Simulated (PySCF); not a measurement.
Computed spectra and the visible range. Vertical TDDFT excitations of isolated species (PySCF; the level stands beside each; core orbitals frozen in the response), one conformer each, no solvent.

1. `C[SiH2][Si@H]([SiH3])[SiH2]O` (CH12OSi4)
2. `C(F)(F)(F)CC#CC(N)=O` (C5H4F3NO)
3. `C1(=O)C(=C(F)C(=C)C=C1)F` (C7H4F2O)
4. `C#C[C@H](c1cc1=O)C(F)F` (C7H4F2O)
5. `C=C1C(F)=CC(=O)C=C1F` (C7H4F2O)
6. `CCN(CC)P` (C4H12NP)
7. `O=C1C=CC=C(F)C(F)=C1` (C7H4F2O)
8. `CC=S` (C2H4S)

**Question.** For which of them does the calculation put a singlet between 380 and 750 nm?

**Answer.** 8.

1. (B3LYP/def2-SVPD on a GFN2-xTB geometry) 209 nm (f 0.074); 203 nm (f 0.042); 194 nm (f 0.022); 193 nm (f 0.001); 190 nm (f 0.031).
2. (B3LYP/def2-SVPD on a GFN2-xTB geometry) 256 nm (f 0.000); 212 nm (f 0.000); 206 nm (f 0.046); 196 nm (f 0.094); 186 nm (f 0.002).
3. (CAM-B3LYP/def2-SVPD on a GFN2-xTB geometry) 353 nm (f 0.000); 296 nm (f 0.051); 260 nm (f 0.571); 197 nm (f 0.035); 189 nm (f 0.000). No computed singlet lies in the visible range (380 to 750 nm); the lowest, at 353 nm, stands 0.25 eV above its violet end (3.26 eV); a Tamm–Dancoff triplet lies at 536 nm, without intensity as long as spin–orbit coupling is left out.
4. (CAM-B3LYP/def2-SVPD on a GFN2-xTB geometry) 274 nm (f 0.000); 219 nm (f 0.000); 190 nm (f 0.001); 187 nm (f 0.017); 185 nm (f 0.088).
5. (CAM-B3LYP/def2-SVPD on a GFN2-xTB geometry) 356 nm (f 0.000); 290 nm (f 0.003); 257 nm (f 0.643); 194 nm (f 0.012); 190 nm (f 0.000). No computed singlet lies in the visible range (380 to 750 nm); the lowest, at 356 nm, stands 0.22 eV above its violet end (3.26 eV); a Tamm–Dancoff triplet lies at 509 nm, without intensity as long as spin–orbit coupling is left out.
6. (PBE0/def2-SVPD on a GFN2-xTB geometry) 230 nm (f 0.002); 206 nm (f 0.025); 194 nm (f 0.005); 189 nm (f 0.016); 186 nm (f 0.023).
7. (PBE0/def2-SVPD on a GFN2-xTB geometry) 348 nm (f 0.000); 325 nm (f 0.063); 322 nm (f 0.000); 265 nm (f 0.067); 207 nm (f 0.415). No computed singlet lies in the visible range (380 to 750 nm); the lowest, at 348 nm, stands 0.30 eV above its violet end (3.26 eV); a Tamm–Dancoff triplet lies at 525 nm, without intensity as long as spin–orbit coupling is left out.
8. (PBE0/def2-SVPD on a GFN2-xTB geometry) 500 nm (f 0.000); 207 nm (f 0.047); 200 nm (f 0.273); 191 nm (f 0.001); 185 nm (f 0.060). S1 lies in the visible range (380 to 750 nm), at 500 nm, dark in the vertical dipole picture (f under 0.0005); light of that wavelength is blue-green to green, and its complementary colour is red to purple; a Tamm–Dancoff triplet lies at 635 nm, without intensity as long as spin–orbit coupling is left out.

Wall time of the runs: TDDFT PBE0/def2-SVPD (3 runs, 7 to 18 atoms), 3.7 to 54 s each; TDDFT CAM-B3LYP/def2-SVPD (3 runs, 14 atoms), 53 s to 1.9 min each; TDDFT B3LYP/def2-SVPD (2 runs, 14 to 18 atoms), 73 to 84 s each. They ran on one thread of various Arm Neoverse and Intel Xeon processors (where recorded). Each time covers all that its run computed. Some hosts were shared with other jobs.
